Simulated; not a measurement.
Program: an electronic-structure code.

Input:

```yaml
crystal:
  periodic: [false, false, false]
  atoms:
    - { symbol: B, position_ang: [0.053479, -0.208413, 0.258341] }
    - { symbol: Cl, position_ang: [0.108861, 0.783163, 1.859493] }
    - { symbol: H, position_ang: [1.112252, -0.153271, -0.362055] }
    - { symbol: F, position_ang: [-1.08815, 0.033218, -0.47593] }
    - { symbol: "N", position_ang: [-0.086371, -1.754788, 0.816883] }
    - { symbol: H, position_ang: [-0.024184, -2.400623, 0.012694] }
    - { symbol: Si, position_ang: [1.158645, -2.145898, 2.130314] }
    - { symbol: H, position_ang: [1.399725, -3.623229, 1.970922] }
    - { symbol: H, position_ang: [2.406879, -1.385415, 1.843554] }
    - { symbol: H, position_ang: [0.536607, -1.878887, 3.458615] }
    - { symbol: H, position_ang: [-1.048744, -1.846057, 1.186269] }
magnetization:
  spin_polarized: true
  initial_magnetization: 1
basis:
  gaussian: { orbitals: def2-SVP }
hamiltonian:
  xc: pbe
  dispersion: d4
neb:
  order_check: false
  images: 7
  f_tol: 0.05
  max_iterations: 8
  final_atoms:
    - { symbol: B, position_ang: [0.26308703, -0.81708474, -0.34116655] }
    - { symbol: Cl, position_ang: [-0.73435378, 0.78397876, 2.76461759] }
    - { symbol: H, position_ang: [1.29466385, -0.17913098, -0.40737572] }
    - { symbol: F, position_ang: [-0.66435883, -0.67047341, -1.29875019] }
    - { symbol: "N", position_ang: [0.01096339, -1.71421629, 0.73607434] }
    - { symbol: H, position_ang: [-0.86129435, -2.25439467, 0.66259158] }
    - { symbol: Si, position_ang: [1.21899372, -2.26915476, 1.93086989] }
    - { symbol: H, position_ang: [1.78906092, -3.59706853, 1.51311763] }
    - { symbol: H, position_ang: [2.29646171, -1.2323759, 1.97802693] }
    - { symbol: H, position_ang: [0.54126225, -2.42641681, 3.25980377] }
    - { symbol: H, position_ang: [-0.62548691, -0.20386267, 1.90129071] }
  initial_path:
    images:
      - { positions_ang: [[0.053479, -0.208413, 0.258341], [0.108861, 0.783163, 1.859493], [1.112252, -0.153271, -0.362055], [-1.08815, 0.033218, -0.47593], [-0.086371, -1.754788, 0.816883], [-0.024184, -2.400623, 0.012694], [1.158645, -2.145898, 2.130314], [1.399725, -3.623229, 1.970922], [2.406879, -1.385415, 1.843554], [0.536607, -1.878887, 3.458615], [-1.048744, -1.846057, 1.186269]] }
      - { positions_ang: [[0.03158834, -0.15861307, 0.19428559], [0.06913626, 0.58281178, 1.94763058], [1.08422687, -0.10836829, -0.41786358], [-1.10906188, 0.01409889, -0.52351151], [-0.04093127, -1.7566137, 0.75746544], [-0.11674373, -2.43401456, 0.02029651], [1.13495804, -2.1496421, 2.11464215], [1.37331361, -3.61776117, 2.01016788], [2.39181678, -1.40544646, 1.88647193], [0.48470999, -1.84320727, 3.40786059], [-0.774014, -1.70344404, 1.3016544]] }
      - { positions_ang: [[0.00969768, -0.10881314, 0.13023018], [0.02941153, 0.38246056, 2.03576816], [1.05620173, -0.06346559, -0.47367216], [-1.12997376, -0.00502022, -0.57109302], [0.00450846, -1.75843941, 0.69804789], [-0.20930346, -2.46740612, 0.02789902], [1.11127107, -2.1533862, 2.09897031], [1.34690222, -3.61229334, 2.04941377], [2.37675457, -1.42547793, 1.92938986], [0.43281297, -1.80752754, 3.35710619], [-0.49928401, -1.56083108, 1.41703981]] }
      - { positions_ang: [[-0.01219299, -0.0590132, 0.06617477], [-0.01031321, 0.18210934, 2.12390575], [1.0281766, -0.01856288, -0.52948074], [-1.15088564, -0.02413933, -0.61867453], [0.0499482, -1.76026511, 0.63863033], [-0.3018632, -2.50079768, 0.03550152], [1.08758411, -2.1571303, 2.08329846], [1.32049082, -3.6068255, 2.08865965], [2.36169235, -1.44550939, 1.97230779], [0.38091596, -1.77184781, 3.30635178], [-0.22455401, -1.41821812, 1.53242521]] }
      - { positions_ang: [[-0.03408365, -0.00921327, 0.00211936], [-0.05003794, -0.01824188, 2.21204333], [1.00015147, 0.02633982, -0.58528932], [-1.17179753, -0.04325844, -0.66625603], [0.09538793, -1.76209082, 0.57921278], [-0.39442293, -2.53418925, 0.04310403], [1.06389715, -2.1608744, 2.06762662], [1.29407943, -3.60135767, 2.12790554], [2.34663014, -1.46554086, 2.01522572], [0.32901895, -1.73616808, 3.25559737], [0.05017599, -1.27560516, 1.64781061]] }
      - { positions_ang: [[0.04020902, -0.21118114, -0.08370212], [-0.2211169, 0.18231328, 2.35018689], [1.07377956, -0.02502788, -0.54081092], [-1.04493785, -0.20006219, -0.82437957], [0.07428179, -1.75012218, 0.61842817], [-0.51114078, -2.4642406, 0.19797592], [1.10267129, -2.18794449, 2.03343744], [1.4178248, -3.60028539, 1.97420856], [2.33408803, -1.40724962, 2.00592602], [0.38207977, -1.90873026, 3.25664897], [-0.11873974, -1.00766954, 1.71118064]] }
      - { positions_ang: [[0.11450169, -0.41314901, -0.1695236], [-0.39219586, 0.38286844, 2.48833046], [1.14740766, -0.07639558, -0.49633252], [-0.91807818, -0.35686593, -0.98250311], [0.05317566, -1.73815355, 0.65764356], [-0.62785864, -2.39429196, 0.35284781], [1.14144544, -2.21501458, 1.99924826], [1.54157017, -3.5992131, 1.82051159], [2.32154592, -1.34895838, 1.99662632], [0.4351406, -2.08129244, 3.25770057], [-0.28765546, -0.73973392, 1.77455066]] }
      - { positions_ang: [[0.18879436, -0.61511688, -0.25534507], [-0.56327482, 0.5834236, 2.62647402], [1.22103575, -0.12776328, -0.45185412], [-0.7912185, -0.51366967, -1.14062665], [0.03206952, -1.72618492, 0.69685895], [-0.74457649, -2.32434331, 0.50771969], [1.18021958, -2.24208467, 1.96505908], [1.66531555, -3.59814081, 1.66681461], [2.30900382, -1.29066714, 1.98732663], [0.48820143, -2.25385463, 3.25875217], [-0.45657119, -0.4717983, 1.83792068]] }
      - { positions_ang: [[0.26308703, -0.81708474, -0.34116655], [-0.73435378, 0.78397876, 2.76461759], [1.29466385, -0.17913098, -0.40737572], [-0.66435883, -0.67047341, -1.29875019], [0.01096339, -1.71421629, 0.73607434], [-0.86129435, -2.25439467, 0.66259158], [1.21899372, -2.26915476, 1.93086989], [1.78906092, -3.59706853, 1.51311763], [2.29646171, -1.2323759, 1.97802693], [0.54126225, -2.42641681, 3.25980377], [-0.62548691, -0.20386267, 1.90129071]] }
```

Run as:

```bash
$ dft run input.yaml --threads 4 --pin off --max-ram 5120MiB --backend cpu --events-out ev --progress --plain --runs-dir out
```

Problem. What does the program answer?

Solution. The input was rejected before any iteration.

```
Error: a molecule whose nuclei and cores have a total charge of 58 cannot have a net charge of 0 together with 1 unpaired electrons
```

Timing: the PBE-D4/def2-SVP path search behind this (11 atoms in its input) lasted 0.04 s of wall time on 4 threads of AMD EPYC 7R32 (Zen 2). The host was shared, so the time is rough. The program was a development build.
